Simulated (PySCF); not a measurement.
Work out the structure from these simulated measurements.

Elements present: B, C, F, H and O. Monoisotopic mass: 178.0225 u.

| Item | Value |
| --- | --- |
| UV, strongest line | among the 10 lowest singlet transitions: S4 at 9.96 eV (125 nm, f = 0.198) [TDDFT wB97X-D/def2-SVPD] |
| UV, first state | lowest singlet excitation: 9.27 eV (134 nm, f = 0.006) [TDDFT wB97X-D/def2-SVPD] |
| 1H NMR | chemical shifts (computed TMS as zero) by class: 5.08 (2 H), 3.95 (2 H) ppm [GIAO HF/pcSseg-2] |
| Rotational structure | rotational constants A, B, C: 1.996, 0.567, 0.505 GHz [PBE0-D3(BJ)/def2-SVP] |
| NMR, other nuclei | isotropic shieldings of nuclei other than C and H, by class: 98 (1 B), 230 (1 O), 290 (1 O), 307 (3 F), 349 (1 F), 374 (1 F) ppm [GIAO HF/pcSseg-2] |
| Dipole | 0.76 D [wB97X-D/def2-SVPD] |
| Triplet | lowest triplet excitation (Tamm–Dancoff): 9.00 eV [TDA wB97X-D/def2-SVPD] |
| Couplings | largest of the computed one-bond spin–spin couplings (means over like bonds): 19F–13C -345.0 (×3), 19F–13C -287.2, 13C–1H +178.9 (×2), 13C–1H +154.0 (×2), 19F–11B -56.3, 17O–11B -26.4, 17O–11B -19.8 Hz [B3LYP/pcJ-1, spin–dipole term left out for some pairs] |
| 13C NMR | chemical shifts (computed TMS as zero) by class: 115.1 (1 C), 90.0 (1 C), 59.2 (1 C) ppm [GIAO HF/pcSseg-2] |
| Polarisability | 60.1 au [wB97X-D/def2-SVPD] |

The electronic properties come from PySCF, for the isolated species, density fitting. Levels stand in brackets. NMR shifts are as computed; neighbouring signals can stand in another order in a measured spectrum. One conformer (not necessarily the lowest) at the PBE0-D3(BJ)/def2-SVP geometry, without solvent, vibrations or thermal averaging. NMR values are class means; diastereotopic atoms form classes of their own.

Question: Which formula fits the mass and the elements?

Answer: C3H4BF5O2 (calculated 178.0225). No other formula that holds each of these elements comes within 0.0003 u with a fitting electron parity and a possible valence count.

Question: What is the compound? Reason from the data.

Answer: Numbering: `[F:1][CH2:2][O:3][B:4]([F:5])[O:6][CH2:7][C:8]([F:9])([F:10])[F:11]`. 3 carbons fall into 3 classes; from least to most shielded: CF3 carbon [C8] (115.1 ppm), sp3 C–F carbon [C2] (90.0 ppm), sp3 carbon bound to oxygen [C7] (59.2 ppm). Hydrogen classes from least to most shielded: 2 H on an sp3 C–F carbon, C2 (5.08 ppm), 2 H on an sp3 carbon bound to oxygen, C7 (3.95 ppm). The other shieldings belong to: 98 ppm, three-coordinate boron [B4]; 230 ppm, boron-bound oxygen [O3]; 290 ppm, boron-bound oxygen [O6]; 307 ppm, fluorine of a CF3 group [F9/F10/F11]; 349 ppm, boron-bound fluorine [F5]; 374 ppm, alkyl fluorine [F1]. The couplings run between: -345.0 Hz, fluorine of a CF3 group [F9] and CF3 carbon [C8] (with 2 like pairs); -287.2 Hz, alkyl fluorine [F1] and sp3 C–F carbon [C2]; +178.9 Hz, sp3 C–F carbon [C2] and its hydrogen (with 1 like pair); +154.0 Hz, sp3 carbon bound to oxygen [C7] and its hydrogen (with 1 like pair); -56.3 Hz, boron-bound fluorine [F5] and three-coordinate boron [B4]; -26.4 Hz, boron-bound oxygen [O3] and three-coordinate boron [B4]; -19.8 Hz, boron-bound oxygen [O6] and three-coordinate boron [B4]. The optimised geometry has point group C1 and is an asymmetric top. Structure: `FCOB(F)OCC(F)(F)F`. The assignments are read from this structure; whether some other isomer fits the data as well wasn't checked.

One-bond C–F couplings are unscaled; at this level they come out some 30 % too large in size.

Wall times with 15 atoms in the input: HF/pcSseg-2 NMR shielding, 74 s; TDDFT wB97X-D/def2-SVPD, 74 s; B3LYP/pcJ-1 indirect spin-spin coupling, 2.1 min; PBE0-D3(BJ)/def2-SVP geometry optimisation, 2.9 min. They ran on 2 threads of Intel Xeon Platinum 8259CL. The times give a sense of scale, and aren't a controlled comparison. The hosts were shared with other jobs, which can slow a run.
